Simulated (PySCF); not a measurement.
Job file and geometry (Å, from PBE0-D3(BJ)/def2-SVP) of an NMR shielding run on SMILES CC(C)[N]([SiH3])[GeH3], C3H13GeNSi, PySCF, GIAO B3LYP/pcSseg-1 NMR shielding, non-relativistic, gas phase; density fitting, a coarse starting grid and PySCF grid level 2 are the driver's defaults:

```
$ OMP_NUM_THREADS=1 python probes_run.py task.json out

{"job": {"kind": "nmr", "xc": "B3LYP", "basis": "pcSseg-1", "pop": false}, "charge": 0, "multiplicity": 1}
C     -1.637455    -1.035437     0.887051
C     -0.968802    -0.925861    -0.477256
C     -1.579027     0.188158    -1.322441
N      0.491320    -0.790689    -0.364674
Si     1.440397    -1.812674    -1.401860
Ge     1.227833     0.449435     0.789939
H     -1.193322    -1.850818     1.476397
H     -2.716206    -1.226056     0.782356
H     -1.527226    -0.099105     1.460152
H     -1.163741    -1.881421    -1.003154
H     -1.098899     0.232169    -2.311120
H     -1.444458     1.167423    -0.836268
H     -2.659015     0.030311    -1.469051
H      1.147817    -1.574245    -2.854405
H      2.885905    -1.542342    -1.146638
H      1.154719    -3.262139    -1.144157
H      0.481766     1.793914     0.669305
H      2.698085     0.615867     0.377930
H      1.146888    -0.024390     2.256911
```

Question: What does the program print?

Answer: 
```
coarse grid: 66624 points
cycle   1  E = -2543.1256376119  dE = -4.764e-01  |g| = 1.039e+00  |ddm| = 3.827e+00
cycle   2  E = -2542.9954778367  dE =  1.302e-01  |g| = 1.269e+00  |ddm| = 1.449e+00
cycle   3  E = -2543.2172782089  dE = -2.218e-01  |g| = 2.759e-01  |ddm| = 1.143e+00
cycle   4  E = -2543.2332164727  dE = -1.594e-02  |g| = 7.079e-02  |ddm| = 2.837e-01
cycle   5  E = -2543.2340119140  dE = -7.954e-04  |g| = 1.030e-02  |ddm| = 6.465e-02
cycle   6  E = -2543.2340326548  dE = -2.074e-05  |g| = 3.968e-03  |ddm| = 1.290e-02
cycle   7  E = -2543.2340362501  dE = -3.595e-06  |g| = 7.325e-04  |ddm| = 3.560e-03
final grid: 139416 points
cycle   8  E = -2543.2339960565  dE = -3.434e-08  |g| = 8.443e-04  |ddm| = 2.353e-03
cycle   9  E = -2543.2339959490  dE =  1.075e-07  |g| = 1.123e-03  |ddm| = 1.488e-03
cycle  10  E = -2543.2339962150  dE = -2.660e-07  |g| = 1.018e-04  |ddm| = 8.223e-04
cycle  11  E = -2543.2339962170  dE = -2.027e-09  |g| = 3.568e-05  |ddm| = 1.278e-04
cycle  12  E = -2543.2339962173  dE = -2.547e-10  |g| = 3.703e-06  |ddm| = 3.367e-05
converged SCF energy = -2543.2339962173

GIAO shielding tensors (ppm)
atom      isotropic    diamagn.    paramagn.     s11        s22        s33       span
  0 C      151.847     247.782     -95.935    135.244    144.305    175.993     40.750
  1 C      126.311     240.952    -114.641    105.854    120.090    152.990     47.136
  2 C      156.665     247.156     -90.491    133.998    155.953    180.044     46.046
  3 N      235.805     332.397     -96.593    205.864    212.366    289.184     83.320
  4 Si     388.656     880.306    -491.650    335.634    356.435    473.898    138.263
  5 Ge    1464.284    2756.916   -1292.632   1353.552   1413.701   1625.601    272.050
  6 H       29.999      30.523      -0.524     26.447     27.849     35.700      9.252
  7 H       30.203      29.330       0.874     26.032     27.533     37.046     11.014
  8 H       30.261      31.702      -1.441     26.463     30.623     33.695      7.232
  9 H       28.404      31.794      -3.390     24.448     28.070     32.693      8.244
 10 H       30.109      30.848      -0.739     25.916     28.631     35.780      9.864
 11 H       29.977      31.518      -1.542     25.817     30.348     33.764      7.947
 12 H       30.542      29.648       0.894     26.212     27.887     37.526     11.314
 13 H       26.710      29.560      -2.850     22.699     24.880     32.550      9.851
 14 H       26.868      29.714      -2.847     22.803     25.873     31.926      9.122
 15 H       26.785      29.343      -2.558     22.837     24.914     32.604      9.767
 16 H       26.495      30.090      -3.595     19.553     23.424     36.507     16.953
 17 H       26.965      30.085      -3.120     20.338     23.171     37.386     17.049
 18 H       26.637      29.655      -3.018     19.910     22.480     37.521     17.611
```

Question: Turn these shieldings into chemical shifts. References, each an isolated molecule treated in the same way: ¹³C (σ = 179.24 ppm), ²⁹Si (σ = 337.86 ppm), ¹H (σ = 31.38 ppm) vs TMS; NH3 for ¹⁵N (σ = 263.54 ppm); ⁷³Ge (σ = 1291.94 ppm) against GeMe4.

Answer: Averaging equivalent atoms: C 1: 52.9; C 0/2: 25.0; N 3: 27.7; Si 4: -50.8; Ge 5: -172; H 16/17/18: 4.68; H 13/14/15: 4.60; H 9: 2.98; H 6/7/8/10/11/12: 1.20 ppm. Experimental scales use liquid or dissolved standards, which lie at an offset from isolated NH3 (liquid NH3: subtract about 20 ppm).

Relativistic effects, spin–orbit coupling among them, are left out; they matter for Ge and for the light atoms bonded to it.

Size and cost of the density-fitted run: 198 basis functions, 27 s wall time on 1 thread of an Arm Neoverse V2, shared host; peak memory 1.1 GiB.
